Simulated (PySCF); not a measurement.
Cartesian coordinates in Å; atom numbers follow the order of the lines, from 1:
```xyz
27

B     0.5770    0.5931    0.3872
C     0.2336    0.7873    1.9627
H    -0.8412    0.8586    2.2106
H     0.6718    1.7509    2.2744
H     0.6780    0.0234    2.6247
C     2.1609    0.3689    0.1521
H     2.4731    0.3098   -0.9045
H     2.5705   -0.5154    0.6746
H     2.6922    1.2380    0.5766
C    -0.1482    1.7261   -0.5560
C    -1.4738    1.1293   -1.0715
C    -1.6497   -0.2143   -0.3748
N    -0.2942   -0.7797   -0.1792
C    -0.3068   -1.9014    0.7616
C     0.2534   -1.2353   -1.4643
H    -0.3360    2.6394    0.0307
H     0.4820    2.0407   -1.4047
H    -1.4591    0.9851   -2.1643
H    -2.3522    1.7611   -0.8690
H    -2.0784   -0.0759    0.6271
H    -2.2866   -0.9321   -0.9209
H     0.7263   -2.2125    0.9665
H    -0.8681   -2.7536    0.3441
H    -0.7708   -1.5876    1.7029
H     0.3786   -0.3824   -2.1407
H    -0.4210   -1.9755   -1.9256
H     1.2361   -1.6916   -1.3000
```

Geometry: PBE0-D3(BJ)/def2-SVP; GIAO absolute shieldings from PySCF 2.14, gas phase, non-relativistic, averaged over equivalent atoms.

At KT2/pcSseg-1 (243 basis functions, 93 s wall time on 1 thread of an Arm Neoverse V1, shared host):
```
                  atoms  σ (ppm)
                     B1    101.1
                    C12    118.2
                C14/C15    137.0
                    C11    158.9
                    C10    164.2
                  C2/C6    174.9
                H20/H21    28.59
H22/H23/H24/H25/H26/H27    28.98
                H18/H19    29.46
                H16/H17    30.50
      H3/H4/H5/H7/H8/H9    31.42
                    N13    187.5
```

Problem. Estimate the result of repeating the calculation with PBE0/pcSseg-1.

Solution. 
```json
{"atoms": "B1", "σ at PBE0/pcSseg-1": "101.9", "change": "+0.8"}
{"atoms": "C12", "σ at PBE0/pcSseg-1": "120.5", "change": "+2.3"}
{"atoms": "C14/C15", "σ at PBE0/pcSseg-1": "138.5", "change": "+1.5"}
{"atoms": "C11", "σ at PBE0/pcSseg-1": "161.2", "change": "+2.3"}
{"atoms": "C10", "σ at PBE0/pcSseg-1": "166.7", "change": "+2.5"}
{"atoms": "C2/C6", "σ at PBE0/pcSseg-1": "175.7", "change": "+0.8"}
{"atoms": "H20/H21", "σ at PBE0/pcSseg-1": "28.82", "change": "+0.23"}
{"atoms": "H22/H23/H24/H25/H26/H27", "σ at PBE0/pcSseg-1": "29.15", "change": "+0.17"}
{"atoms": "H18/H19", "σ at PBE0/pcSseg-1": "29.65", "change": "+0.19"}
{"atoms": "H16/H17", "σ at PBE0/pcSseg-1": "30.69", "change": "+0.19"}
{"atoms": "H3/H4/H5/H7/H8/H9", "σ at PBE0/pcSseg-1": "31.54", "change": "+0.12"}
{"atoms": "N13", "σ at PBE0/pcSseg-1": "195.0", "change": "+7.5"}
```

The largest change is at N13 (nitrogen bonded to 3 C, B). Cost: 243 basis functions, 87 s wall time on 1 thread of an Arm Neoverse V1, shared host. The order of the carbon signals is the same at both levels.

A carbon bonded to boron is broadened by the quadrupolar boron nucleus and is often missing from a measured spectrum.
